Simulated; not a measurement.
Results of a calculation; reference values are marked as such.
Pr2+, 57 electrons, occupied as [Kr] 4d10 4f4 5s1 5p6 (not the ground configuration). Code: a radial shooting solver on a logarithmic mesh with Libxc functionals. Model: Dirac Kohn-Sham, BLYP, spin-unpolarised, spherical densities, point nucleus; open shells fill j = l - 1/2 first.

Spin-orbit splittings of the eigenvalues, e(l+1/2) - e(l-1/2), with zeta = 2 splitting/(2l+1) and mean radii in bohr:

shell  occ.  splitting (eV)  zeta (eV)  <r> j=l-1/2  <r> j=l+1/2
2p        6           482.5      321.7      0.08603      0.09234
3p        6           95.60      63.74       0.2617       0.2740
3d       10           20.62      8.247       0.2452       0.2490
4p        6           20.49      13.66       0.6416       0.6699
4d       10           3.574      1.430       0.7252       0.7354
4f        4          0.3186    0.09102        1.213        1.234
5p        6           2.779      1.853        1.707        1.793

Cost: the calculation behind this took 0.18 s (wall time) on one thread (processor not recorded).
